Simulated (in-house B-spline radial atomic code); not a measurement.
**Binding energies in neutral seaborgium**

NIST's tabulated ground configuration is [Rn] 5f14 6d4 7s2; each binding energy is the energy of the ion with one electron taken from that subshell, relaxed, less that of the parent. Method: Dirac-Hartree-Fock, average of configuration, Fermi nucleus of rms radius 5.96664 fm. Calculated with a radial B-spline atomic code at the basis-set limit. Energies include first-order Breit, QED and recoil terms.

```csv
subshell,X-ray name,binding energy (eV),-ε (eV),relaxation (eV)
1s,K,164742,166095.0,124.4
2s,L1,32824.4,33086.2,75.4
2p1/2,L2,31792.2,32067.1,82.7
2p3/2,L3,23923.1,24090.1,72.7
3s,M1,8734.1,8820.1,45.1
3p1/2,M2,8257.7,8346.4,47.3
3p3/2,M3,6365.7,6427.2,41.8
4s,N1,2451.1,2486.0,24.1
4p3/2,N3,1694.7,1720.6,21.6
4f5/2,N6,793.6,816.5,22.9
4f7/2,N7,768.3,790.3,22.5
5s,O1,607.9,622.8,12.0
5p1/2,O2,510,524.3,11.7
5p3/2,O3,367.9,378.7,9.9
6s,P1,100.7,105.5,4.3
6p1/2,P2,66.79,71.09,3.87
6p3/2,P3,40.82,43.63,2.74
5f5/2,-,36.54,43.12,6.79
5f7/2,-,32.93,39.19,6.54
7s,-,8.15,8.68,0.48
6d,-,6.3,7.43,1.16
```

Relaxation = -ε minus the binding energy without Breit, QED and recoil terms.

Emission lines follow as differences of binding energies, with λ = 12398.42 eV·Å / E:

```csv
line,holes,energy (eV),wavelength (Å)
K-L3,1s → 2p3/2,140818.7,0.088045
K-L2,1s → 2p1/2,132949.6,0.093257
K-M3,1s → 3p3/2,158376.1,0.078285
L1-M3,2s → 3p3/2,26458.7,0.4686
L3-M1,2p3/2 → 3s,15189.0,0.81628
```

Problem. What screening constant σ does Moseley's law, E = (3/4)·13.6057 eV·(Z - σ)², need for K-L3?

Solution. σ = -11.47.

Moseley's non-relativistic formula needs a falling, then negative, screening constant for heavy elements, because relativity binds the 1s electron more strongly than the formula allows.

Problem. What does it cost to remove both a 3p1/2 and a 4p3/2 electron?

Solution. 10005 eV, which is 52.23 eV more than the two single binding energies together.

Problem. What does it cost to remove both a 5f7/2 and a 6s electron?

Solution. 148.48 eV, which is 14.88 eV more than the two single binding energies together.

Problem. What does it cost to remove both a 2s and a 4f7/2 electron?

Solution. 33644 eV, which is 50.9 eV more than the two single binding energies together.

Cost: 42 timed runs behind this needed 2.1 to 2.9 s of wall time each (median 2.4 s), on one thread (processor not recorded).
